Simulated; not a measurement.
Program: an electronic-structure code.

input.yaml

```yaml
crystal:
  periodic: [false, false, false]
  atoms:
    - { symbol: B, position_ang: [0.03189, 0.0, 0.018405] }
    - { symbol: Cl, position_ang: [0.008528, 0.0, 1.765761] }
    - { symbol: Cl, position_ang: [1.533471, 0.0, -0.875494] }
    - { symbol: F, position_ang: [-1.10619, 0.0, -0.638672] }
basis:
  gaussian: { orbitals: def2-SVP }
hamiltonian:
  xc: r2scan
md:
  timestep: 1.0
  n_steps: 25
  ensemble: nve
  temperature: 400.0
  initial_velocities: maxwell_boltzmann
  seed: 250912
  dt: 0.5
```

Launched with:

```bash
$ dft run input.yaml --threads 1 --pin off --max-ram 2048MiB --backend cpu --events-out ev --progress --plain --runs-dir out
```

What happens when this is run?

The program refused the input.

```
Error: YAML parse error: error: line 19 column 3: unknown field `dt`, expected one of timestep, n_steps, ensemble, temperature, temperature_schedule, friction, pressure, stress_2d, fix_cell, beads, quantum_up_to, nose_hoover, initial_velocities, initial_site_velocities, seed, constraints, density_extrapolation, masses
  --> <input>:19:3
   |
17 |   initial_velocities: maxwell_boltzmann
18 |   seed: 250912
19 |   dt: 0.5
   |   ^ unknown field `dt`, expected one of timestep, n_steps, ensemble, temperature, temperature_schedule, friction, pressure, stress_2d, fix_cell, beads, quantum_up_to, nose_hoover, initial_velocities, initial_site_velocities, seed, constraints, density_extrapolation, masses
```

Timing: the r2SCAN/def2-SVP dynamics run behind this (4 atoms in its input) lasted 0.03 s of wall time on one thread of Intel Xeon Platinum 8259CL (Skylake/Cascade Lake). The host was shared, so the time is rough. The program was a development build.
